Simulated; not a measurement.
PBE-D3(BJ) against PBE0-D3(BJ) for [W(O)2F2]+, multiplicity 2. Each level is taken at its own relaxed geometries (where no basis is named, def2-TZVP with def2 ECPs; DFT functionals carry a dispersion term only where D3 is named).

The structure compared is the lowest at PBE0-D3(BJ) among those that both levels reach and that pass the checks made (modes over 15 cm⁻¹, clear bonding, no singlet with degenerate open orbitals and, where defined, T1 under 0.022 for singlets or 0.03 for open shells and <S²> within 0.1 of the pure value). Its geometry at PBE0-D3(BJ):

```xyz
5

W     -0.0786     0.0179    -0.0261
O      1.3628    -0.3889    -0.8937
O      0.6215    -0.0630     1.5545
F     -0.5857     1.7027    -0.4039
F     -1.3200    -1.2688    -0.2307
```
Charge +1, spin multiplicity 2.

| quantity | PBE-D3(BJ) | PBE0-D3(BJ) | PBE-D3(BJ) − PBE0-D3(BJ) |
|---|---|---|---|
| mean F–W bond (Å) | 1.818 | 1.800 | +0.019 |
| mean O–W bond (Å) | 1.750 | 1.731 | +0.020 |
| highest mode (cm⁻¹) | 943 | 986 | -43 |
| harmonic zero-point energy (kcal/mol) | 5.87 | 5.56 | +0.31 |

The ab initio and DFT runs are unrestricted. Only some starts were tried; other isomers or loose complexes may lie lower. Modes are matched by rank, not by symmetry. 

PBE0-D3(BJ) is itself an approximate functional, so these are differences between two approximations. Differences are taken before rounding.
Like structures have the same bonds, angles within 12° and torsions within 30°; open shells and d-metal species must also agree within 0.045 Å and 12 % in the top mode, and such a diatomic may not be both longer by over 0.015 Å and stiffer by over 3 % at one level, to screen out the grossest mismatches of electronic state.
Spin–orbit coupling is left out, which matters for heavy atoms. The multiplicity was held at 2; other spin states were not compared, and one may lie lower.
Bonds are judged by distance (1.2 times the sum of covalent radii, 1.32 for bridging hydrogen, 1.5 where pieces are held stiffly; atoms across a flat four-ring of two O, N, S or halogen bridges, and doubly bridged s-block atoms, are not joined).
